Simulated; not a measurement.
Results of a calculation; reference values are marked as such.
Hs, configuration [Rn] 5f14 6d6 7s2.

Code: a radial shooting solver on a logarithmic mesh with Libxc functionals. Model: scalar-relativistic Kohn-Sham, PBEsol, spin-unpolarised, spherical densities, finite nucleus; Fermi nuclear charge, rms radius 5.97 fm (estimated from 0.836 A^(1/3) + 0.57 fm).

Energy parts (eV):
total: -1156909.63
kinetic: 1485585.30
electron-nucleus: -3042735.08
Hartree: 417301.07
exchange-correlation: -17060.92

Orbitals (lengths in bohr, moments of r in powers of bohr):
orbital,occ.,eigenvalue (eV),<r^4>,<r^2>,<1/r>,<r>
1s,2,-174070.9,7.850e-08,0.0001599,170.5,0.01051
2s,2,-34806.33,9.801e-06,0.002336,40.29,0.04410
2p,6,-26824.71,0.00001108,0.002341,29.84,0.04359
3s,2,-9226.787,0.0003469,0.01512,14.50,0.1147
3p,6,-7084.727,0.0004875,0.01764,11.65,0.1232
3d,10,-5678.891,0.0003891,0.01498,10.55,0.1133
4s,2,-2574.172,0.006537,0.06775,6.351,0.2450
4p,6,-1879.790,0.01020,0.08401,5.267,0.2720
4d,10,-1344.395,0.01242,0.09058,4.726,0.2808
4f,14,-831.8986,0.01163,0.08289,4.376,0.2679
5s,2,-637.8816,0.09792,0.2656,2.992,0.4874
5p,6,-409.2863,0.1748,0.3520,2.479,0.5601
5d,10,-218.1367,0.3120,0.4597,2.105,0.6368
5f,14,-42.9509,1.017,0.7557,1.628,0.8016
6s,2,-104.7274,1.943,1.171,1.320,1.025
6p,6,-47.2214,5.240,1.880,1.010,1.294
6d,6,-5.1988,52.86,5.187,0.6244,2.087
7s,2,-7.7334,121.3,8.743,0.4555,2.775

The highest occupied level is 6d at -5.199 eV. The density falls to 0.001 e/bohr^3 at r = 4.61 bohr. For comparison, the ionisation energy in NIST's Atomic Spectra Database is 7.6 eV (semi-empirical). In exact Kohn-Sham theory the highest level is minus the ionisation energy, but local and semilocal functionals leave it too shallow, through self-interaction and a potential that decays too fast; potentials with the right tail come closer. The electron density at the nucleus is 2.816e+07 e/bohr^3 (large components only).

Beside tabulated values, note that spin-unpolarised runs miss the spin-polarisation part of the exchange energy of open shells, and scalar-relativistic runs lack spin-orbit coupling.

Cost: the run behind this took 0.25 s of wall time on one thread (processor not recorded).
